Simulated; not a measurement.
All-electron atom: the hassium ion Hs4+ in [Hg] 5f14 6p5 6d4 7d1 (not the ground configuration).

All-electron calculation, non-relativistic Kohn-Sham, XLYP, spin-polarised, spherical densities, point nucleus; open shells are filled with parallel spins first (spin-orbit coupling, left out, can overturn this in heavy ions); relativity is left out, which matters for an element this heavy. Program: a radial shooting solver on a logarithmic mesh with Libxc functionals.

Energy parts (eV):
| part | energy |
|---|---|
| total | -1021950.92 |
| kinetic | 1021810.41 |
| electron-nucleus | -2418456.36 |
| Hartree | 390127.97 |
| exchange-correlation | -15432.94 |

Orbitals (lengths in bohr, moments of r in powers of bohr):
| orbital | occ. | eigenvalue (eV) | <1/r> |
|---|---|---|---|
| 1s up | 1 | -140216.1 | 107.4 |
| 1s down | 1 | -140216.0 | 107.4 |
| 2s up | 1 | -25166.96 | 25.65 |
| 2s down | 1 | -25166.73 | 25.65 |
| 2p up | 3 | -24481.33 | 25.71 |
| 2p down | 3 | -24481.12 | 25.71 |
| 3s up | 1 | -6726.787 | 10.25 |
| 3s down | 1 | -6726.681 | 10.25 |
| 3p up | 3 | -6379.025 | 10.22 |
| 3p down | 3 | -6378.914 | 10.22 |
| 3d up | 5 | -5728.679 | 10.19 |
| 3d down | 5 | -5728.518 | 10.19 |
| 4s up | 1 | -1887.154 | 4.791 |
| 4s down | 1 | -1886.982 | 4.791 |
| 4p up | 3 | -1717.470 | 4.725 |
| 4p down | 3 | -1717.283 | 4.725 |
| 4d up | 5 | -1398.624 | 4.598 |
| 4d down | 5 | -1398.406 | 4.598 |
| 4f up | 7 | -949.9241 | 4.413 |
| 4f down | 7 | -949.7193 | 4.413 |
| 5s up | 1 | -478.7632 | 2.339 |
| 5s down | 1 | -478.3607 | 2.338 |
| 5p up | 3 | -406.0668 | 2.254 |
| 5p down | 3 | -405.6609 | 2.254 |
| 5d up | 5 | -274.7366 | 2.072 |
| 5d down | 5 | -274.2819 | 2.073 |
| 6s up | 1 | -112.7580 | 1.039 |
| 5f up | 7 | -110.1733 | 1.702 |
| 6s down | 1 | -109.6905 | 1.047 |
| 5f down | 7 | -109.3596 | 1.710 |
| 6p up | 3 | -89.6372 | 0.9523 |
| 6p down | 2 | -86.3608 | 0.9572 |
| 6d up | 4 | -53.1924 | 0.7626 |
| 6d down | 0 | -50.0296 | 0.7516 |
| 7d up | 1 | -21.9630 | 0.3375 |

The highest occupied level is 7d up at -21.963 eV. The configuration is held as typed, so some empty levels lie below it. Summed over all electrons, <r^2> = 62.09 bohr^2, which gives a Langevin (diamagnetic) susceptibility term of -49.2 x 10^-6 cm^3/mol. The electron density at the nucleus is 9.142e+05 e/bohr^3. The spin density at the nucleus is -4.236 e/bohr^3 (1s -0.257, 2s -0.136, 3s -0.177, 4s 0.026, 5s 0.607, 6s -4.298). The density falls to 0.001 e/bohr^3 at r = 4.54 bohr. Virial ratio -V/T = 2.00014.

The calculation behind this needed 0.22 s of wall time on one thread (processor not recorded).
